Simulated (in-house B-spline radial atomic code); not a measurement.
A radial electron density 4πr²n(r) was computed for an atom or ion in its tabulated ground configuration with an all-electron radial atomic-structure program (B-spline basis); method: Dirac-Hartree-Fock, average of configuration. Columns: r (bohr), 4πr²n(r) (electrons per bohr), bar.

```
0.000265    4.002 #
 0.00033    5.551 #
 0.00041     7.61 ##
 0.00051    10.37 ##
0.000635    14.06 ###
0.000791    18.91 #####
0.000984    25.17 ######
 0.00122    33.03 ########
 0.00152    43.09 ##########
  0.0019     55.6 #############
 0.00236    69.99 #################
 0.00294    86.49 #####################
 0.00366      104 #########################
 0.00455      121 #############################
 0.00567    135.5 #################################
 0.00705    144.9 ###################################
 0.00877    147.5 ###################################
  0.0109    143.1 ##################################
  0.0136    134.7 ################################
  0.0169      129 ###############################
  0.0211    133.3 ################################
  0.0262    150.1 ####################################
  0.0326      172 #########################################
  0.0406      183 ############################################
  0.0505    172.9 ##########################################
  0.0629    152.8 #####################################
  0.0782    149.9 ####################################
  0.0974    169.5 #########################################
   0.121    177.2 ###########################################
   0.151    146.4 ###################################
   0.188    113.3 ###########################
   0.234    118.9 #############################
   0.291    129.9 ###############################
   0.362    101.6 ########################
    0.45    60.46 ###############
   0.561    43.71 ###########
   0.698    39.57 ##########
   0.868    29.63 #######
    1.08    19.16 #####
    1.34    13.22 ###
    1.67    8.697 ##
    2.08     4.39 #
    2.59    1.512 
    3.23   0.3258 
    4.02  0.04181 
       5 0.002937 
    6.22 0.0001035
```

(1) Which atom or ion is it?
A. Am3+
B. Pu4+
C. U3+
D. Pu3+

Answers

(1) D. The area under the curve, ∫4πr²n dr = ∫r·4πr²n d(ln r) on this logarithmic grid, is 91 electrons, which only this option has. The configuration is [Rn] 5f5.

Timing: a run of the calculation behind this needed 2.2 s of wall time on one thread (processor not recorded).
